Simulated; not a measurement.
The same redistribution along the group Mg, Zn, Cd.

Computed with an electronic-structure code on PBE0-D4/def2-TZVP structures; ΔE is electronic, products minus reactants. CBS: MP2 limit from def2 TZ/QZ plus the TZ coupled-cluster correction, frozen cores. DFT in def2-TZVPP. def2 core potentials past Kr. For Cd, Mg, Sn outer-core shells are correlated without core-valence functions, which leaves a few kJ/mol of doubt a bond. Scalar relativity is left out up to krypton. Each species was taken in one conformer, which may not be the lowest.

| reaction | ωB97X-V (kJ/mol) | HF/CBS(def2) (kJ/mol) | r2SCAN-D4 (kJ/mol) | B2PLYP (kJ/mol) | CCSD(T)/CBS(def2) (kJ/mol) |
| --- | --- | --- | --- | --- | --- |
| `[NH2][Mg][SH]` + `[NH2][SnH2][CH2][SiH3]` → `[NH2][Mg][NH2]` + `[SiH3][CH2][SnH2][SH]` | 10 | 15 | 9 | 7 | 6 |
| `[NH2][Zn][SH]` + `[NH2][SnH2][CH2][SiH3]` → `[NH2][Zn][NH2]` + `[SiH3][CH2][SnH2][SH]` | 12 | 23 | 11 | 11 | 11 |
| `[NH2][Cd][SH]` + `[NH2][SnH2][CH2][SiH3]` → `[NH2][Cd][NH2]` + `[SiH3][CH2][SnH2][SH]` | 33 | 47 | 31 | 31 | 32 |

Largest T1 diagnostic: 0.015, for `[NH2][Zn][NH2]`.

Wall-clock times of runs on species here: CCSD(T)/def2-TZVPP single point (6 runs), 1.5 s to 6 min each. They ran on 2 to 4 threads of AMD EPYC 7R13 or Arm Neoverse V2 (where recorded), plus one NVIDIA H100 GPU for one of the runs. Some shared hosts and GPUs; development build.
